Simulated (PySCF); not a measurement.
PySCF input:

```python
from pyscf import gto, scf, dft

mol = gto.M(
    atom='''
    S    -0.79407653   -0.02069915    0.61353267
    S     0.79407653    0.02069915   -0.61353267
    H    -1.69423360    0.00448942   -0.39988276
    H     1.69423360   -0.00448942    0.39988276
    ''',
    basis='def2-tzvpd',
    charge=1,
    spin=1,
    verbose=4,
)

mf = dft.UKS(mol, xc='m06l').density_fit(auxbasis='def2-universal-jkfit')
mf.grids.level = 4
mf.conv_tol = 1e-9
mf.max_cycle = 100
mf.max_memory = 1500
mf.kernel()
if not mf.converged:
    mf = mf.newton()
    mf.kernel(mf.make_rdm1())
for _ in range(2):
    mo, _, stable, _ = mf.stability(return_status=True)
    if stable:
        break
    mf.kernel(mf.make_rdm1(mo, mf.mo_occ))
mf.analyze()
```

What final total energy does it print?

-797.27759 Eh (M06-L/def2-TZVPD).
